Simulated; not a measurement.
Mg+, configuration [He] 2s1.75 2p6 3s1 3d0.25 (fractional occupations, a model configuration).

Method: non-relativistic Kohn-Sham, BLYP, spin-polarised, spherical densities, point nucleus; open shells are filled with parallel spins first; computed with a radial shooting solver on a logarithmic mesh with Libxc functionals.

Energy parts (eV):
| part | energy |
|---|---|
| total | -5415.357 |
| kinetic | 5406.619 |
| electron-nucleus | -12836.701 |
| Hartree | 2451.996 |
| exchange-correlation | -437.270 |

Orbitals (lengths in bohr, moments of r in powers of bohr; r(max) is where P^2 peaks; r(90%) holds 90 % of the orbital's charge):
[
 {"orbital": "1s up", "occ.": "1", "eigenvalue (eV)": "-1273.979", "<1/r>": "11.59", "r(max)": "0.08535", "r(90%)": "0.234"},
 {"orbital": "1s down", "occ.": "1", "eigenvalue (eV)": "-1273.529", "<1/r>": "11.59", "r(max)": "0.08537", "r(90%)": "0.234"},
 {"orbital": "2s up", "occ.": "1", "eigenvalue (eV)": "-93.6013", "<1/r>": "2.111", "r(max)": "0.5456", "r(90%)": "1.10"},
 {"orbital": "2s down", "occ.": "0.75", "eigenvalue (eV)": "-92.7825", "<1/r>": "2.108", "r(max)": "0.5461", "r(90%)": "1.10"},
 {"orbital": "2p up", "occ.": "3", "eigenvalue (eV)": "-60.8762", "<1/r>": "1.980", "r(max)": "0.4746", "r(90%)": "1.15"},
 {"orbital": "2p down", "occ.": "3", "eigenvalue (eV)": "-60.1243", "<1/r>": "1.979", "r(max)": "0.4747", "r(90%)": "1.15"},
 {"orbital": "3s up", "occ.": "1", "eigenvalue (eV)": "-13.2080", "<1/r>": "0.5089", "r(max)": "2.242", "r(90%)": "3.96"},
 {"orbital": "3p up", "occ.": "0", "eigenvalue (eV)": "-8.4367", "<1/r>": "0.4126", "r(max)": "2.681", "r(90%)": "4.92"},
 {"orbital": "4s up", "occ.": "0", "eigenvalue (eV)": "-3.9779", "<1/r>": "0.1995", "r(max)": "6.211", "r(90%)": "9.75"},
 {"orbital": "3d up", "occ.": "0.25", "eigenvalue (eV)": "-3.5479", "<1/r>": "0.2357", "r(max)": "4.176", "r(90%)": "8.14"}
]

The highest occupied level is 3d up at -3.548 eV. The configuration is held as typed, so some empty levels lie below it. The spin density at the nucleus is 11.166 e/bohr^3 (1s 0.191, 2s 8.424, 3s 2.552), a Fermi contact field of 585 T. Summed over all electrons, <r^2> = 20.50 bohr^2, which gives a Langevin (diamagnetic) susceptibility term of -16.2 x 10^-6 cm^3/mol. Virial ratio -V/T = 2.00162. The density falls to 0.001 e/bohr^3 at r = 3.89 bohr. The electron density at the nucleus is 1090 e/bohr^3. Spin moment in Bohr magnetons: 1.5.

Run on one thread of a shared host, so times are rough (Arm Neoverse N1): 0.15 s of CPU time, 0.15 s wall, 14 iterations on 2546 mesh points.
